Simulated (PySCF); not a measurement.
Positional isomers: styrene silyl+vinyl. All species are isolated molecules in the gas phase. One relaxed conformer stands for each flexible species; it need not be the lowest. Strings in code marks are SMILES.

Level of theory: B3LYP-D3(BJ)/def2-TZVP // B3LYP-D3(BJ)/def2-SVP in PySCF 2.14.0. B3LYP has the VWN-RPA correlation part, as in Gaussian. Excitations are Tamm–Dancoff values on a coarser integration grid. The basis has no diffuse functions, so Rydberg states are missing or too high.

A: `C=C/C=C/c1ccc([SiH3])cc1` (C–C–C–C torsion 180°, C–C–C–C torsion -2°)
B: `C(=C)/C=C/c1c([SiH3])cccc1` (C–C–C–C torsion 180°, C–C–C–C torsion -11°)
C: `C=C/C=C(/[SiH3])c1ccccc1` (C–C–C–C torsion -180°, Si–C–C–C torsion -89°)
D: `C(/c1ccc([SiH3])cc1)=C/C=C` (C–C–C–C torsion 175°, C–C–C–C torsion 148°)
E: `C=C/C=C\c1cccc([SiH3])c1` (C–C–C–C torsion -175°, C–C–C–C torsion -146°)
F: `C=C/C=C/c1cccc([SiH3])c1` (C–C–C–C torsion -180°, C–C–C–C torsion 1°)

Q: Which member has the highest brightest of the four lowest singlets (TDA)?

A: C (5.27 eV); next is E (4.55 eV).
